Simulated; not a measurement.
Molecule: dichloro(dimethyl)silane, C2H6Cl2Si, charge 0, multiplicity 1. 
Geometry from a B3LYP-D3(BJ)/def2-TZVP optimisation:
SMILES: C[Si](C)(Cl)Cl
```xyz
11

C      1.3854    -1.5039    -0.2127
Si    -0.0233    -0.3285     0.0601
C     -1.5720    -1.1285     0.6940
Cl     0.5752     1.1190     1.4129
Cl    -0.4522     0.6172    -1.7303
H      1.1060    -2.2652    -0.9436
H      2.2631    -0.9743    -0.5841
H      1.6508    -1.9991     0.7234
H     -2.3596    -0.3877     0.8331
H     -1.9258    -1.8805    -0.0142
H     -1.3809    -1.6143     1.6529
```

Basis-set convergence of Hartree-Fock and MP2 correlation energies (hartree) with the program. Correlated levels leave the core frozen unless marked. No spin-orbit coupling. Non-relativistic.

```
basis        functions        E(HF)  E(corr, MP2)
-----------  ---------  -----------  ------------
cc-pV(D+d)Z        127  -1287.32152      -0.65985
cc-pV(T+d)Z        261            …             …
```

Q: Complete the blanks.

A: 
- cc-pV(T+d)Z, E(HF): -1287.39422
- cc-pV(T+d)Z, E(corr, MP2): -0.85299
